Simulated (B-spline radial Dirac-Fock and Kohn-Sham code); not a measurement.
Elastic scattering of 4.53 keV electrons by neutral meitnerium

The computed values come from a radial finite-basis atomic code: relativistic (Dirac) partial waves in the static field of the Dirac-Fock atom with Furness-McCarthy exchange, without polarisation or absorption potentials.

```
θ (°)  dσ/dΩ (Å²/sr)  Sherman function
    5           13.9             0.000
   10           2.08             0.002
   15          0.650             0.009
   20          0.299             0.010
   25          0.166            -0.007
   30          0.102            -0.039
   35         0.0677            -0.063
   40         0.0489            -0.051
   45         0.0375             0.003
   50         0.0295             0.082
   55         0.0230             0.158
   60         0.0176             0.202
   65         0.0132             0.183
   70        0.00994             0.069
   75        0.00801            -0.134
   80        0.00742            -0.324
   85        0.00797            -0.380
   90        0.00927            -0.309
   95         0.0108            -0.187
  100         0.0119            -0.062
  105         0.0122             0.055
  110         0.0113             0.167
  115        0.00935             0.284
  120        0.00666             0.425
  125        0.00388             0.609
  130        0.00189             0.704
  135        0.00158            -0.058
  140        0.00366            -0.460
  145        0.00854            -0.373
  150         0.0161            -0.271
  155         0.0259            -0.195
  160         0.0367            -0.139
  165         0.0473            -0.096
  170         0.0562            -0.060
  175         0.0621            -0.029
```

The total elastic cross section is 1.66 Å², the first transport cross section 0.184 Å² and the second, weighted with (3/2) sin²θ, 0.214 Å². The mean deflection is ⟨1 − cos θ⟩ = 0.111, and 4.5 % of the collisions scatter beyond 90°.

On this grid of angles the cross section has minima near 80°, 135°.

Phase shifts modulo π (rad) for κ = −1 to −5: 0.994, -1.324, 0.049, -1.478, 0.455.
